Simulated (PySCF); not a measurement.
Isomers of C8H13FO, mass 144.095 u with the commonest isotopes. Computed with PBE0/pcSseg-1 in PySCF (dipole) on a GFN2-xTB geometry, gas phase. One conformer each, none proved a minimum here; rigid rotors.

Question: Order these by rotational constant A, smallest first.
A. `[CH3:1][CH2:2][C@@H:3]([CH3:4])[C@H:5]1[CH:6]=[C:7]([F:8])[O:9][CH2:10]1` with C1–C2–C3–C4 71°, C2–C3–C5–C6 -46°
B. `[CH3:1][CH2:2]/[C:3]([CH3:4])=[C:5](\[CH2:6][CH3:7])[C:8](=[O:9])[F:10]` with C1–C2–C3–C4 -80°, C3–C5–C6–C7 93°, C3–C5–C8–O9 3°
C. `[CH3:1]/[C:2](=[CH:3]\[C:4]([CH3:5])([CH3:6])[CH3:7])[C:8](=[O:9])[F:10]` with C1–C2–C8–O9 -3°
D. `[OH:1][CH2:2][C@@H:3]1[C@H:4]2[CH2:5][CH2:6][C@@H:7]1[C@H:8]2[CH2:9][F:10]` with H–O1–C2–C3 58°, O1–C2–C3–C4 -168°, C7–C8–C9–F10 -147°
E. `[CH3:1][CH2:2][C@@H:3]1[CH2:4][C@@H:5]([C:6](=[O:7])[F:8])[C@H:9]1[CH3:10]` with C1–C2–C3–C4 -70°, C4–C5–C6–O7 7°, C2–C3–C4–C5 -131°, C3–C4–C5–C6 -103°, C4–C5–C9–C10 -132°, C2–C3–C9–C5 132°

Answer: D (1554 MHz), B (1685 MHz), A (2160 MHz), C (2265 MHz), E (2615 MHz).

Question: Order these by rotational constant B, smallest first.
A. `[CH3:1][CH2:2][C@@H:3]1[CH2:4][C@@H:5]([C:6](=[O:7])[F:8])[C@H:9]1[CH3:10]` with C1–C2–C3–C4 -70°, C4–C5–C6–O7 7°, C2–C3–C4–C5 -131°, C3–C4–C5–C6 -103°, C4–C5–C9–C10 -132°, C2–C3–C9–C5 132°
B. `[OH:1][CH2:2][C@@H:3]1[C@H:4]2[CH2:5][CH2:6][C@@H:7]1[C@H:8]2[CH2:9][F:10]` with H–O1–C2–C3 58°, O1–C2–C3–C4 -168°, C7–C8–C9–F10 -147°
C. `[CH3:1][CH2:2][C@@H:3]([CH3:4])[C@H:5]1[CH:6]=[C:7]([F:8])[O:9][CH2:10]1` with C1–C2–C3–C4 71°, C2–C3–C5–C6 -46°
D. `[CH3:1][CH2:2]/[C:3]([CH3:4])=[C:5](\[CH2:6][CH3:7])[C:8](=[O:9])[F:10]` with C1–C2–C3–C4 -80°, C3–C5–C6–C7 93°, C3–C5–C8–O9 3°

Answer: A (766.8 MHz), C (798.6 MHz), D (1014 MHz), B (1101 MHz).

Question: Order these by dipole moment, smallest first.
A. `[OH:1][CH2:2][C@@H:3]1[C@H:4]2[CH2:5][CH2:6][C@@H:7]1[C@H:8]2[CH2:9][F:10]` with H–O1–C2–C3 58°, O1–C2–C3–C4 -168°, C7–C8–C9–F10 -147°
B. `[CH3:1]/[C:2](=[CH:3]\[C:4]([CH3:5])([CH3:6])[CH3:7])[C:8](=[O:9])[F:10]` with C1–C2–C8–O9 -3°
C. `[CH3:1][CH2:2]/[C:3]([CH3:4])=[C:5](\[CH2:6][CH3:7])[C:8](=[O:9])[F:10]` with C1–C2–C3–C4 -80°, C3–C5–C6–C7 93°, C3–C5–C8–O9 3°
D. `[CH3:1][CH2:2][C@@H:3]1[CH2:4][C@@H:5]([C:6](=[O:7])[F:8])[C@H:9]1[CH3:10]` with C1–C2–C3–C4 -70°, C4–C5–C6–O7 7°, C2–C3–C4–C5 -131°, C3–C4–C5–C6 -103°, C4–C5–C9–C10 -132°, C2–C3–C9–C5 132°
E. `[CH3:1][CH2:2][C@@H:3]([CH3:4])[C@H:5]1[CH:6]=[C:7]([F:8])[O:9][CH2:10]1` with C1–C2–C3–C4 71°, C2–C3–C5–C6 -46°

Answer: A (2.34 D), E (2.51 D), D (3.34 D), C (4.15 D), B (4.31 D).

```tsv
SMILES	point group	Ia (u·Å²)	Ib (u·Å²)	Ic (u·Å²)	κ	μa (D)	μb (D)	μc (D)
OC[C@@H]1[C@H]2CC[C@@H]1[C@H]2CF	C1	325.31	458.85	665.94	-0.14	1.53	1.51	0.93
CC/C(C)=C(\CC)C(=O)F	C1	299.88	498.16	705.32	-0.38	3.75	1.76	0.25
CC[C@@H](C)[C@H]1C=C(F)OC1	C1	233.95	632.86	660.76	-0.95	2.15	1.19	0.52
CC[C@@H]1C[C@@H](C(=O)F)[C@H]1C	C1	193.24	659.08	745.21	-0.91	2.68	1.21	1.60
C/C(=C\C(C)(C)C)C(=O)F	C1	223.10	657.04	766.08	-0.86	4.25	0.71	0.01
```

Run times: 5 timed runs behind this (PBE0/pcSseg-1 NMR shielding; inputs of 23 atoms) took 61 s to 3.3 min of wall time each (median 2.4 min), on one thread (processor not recorded).
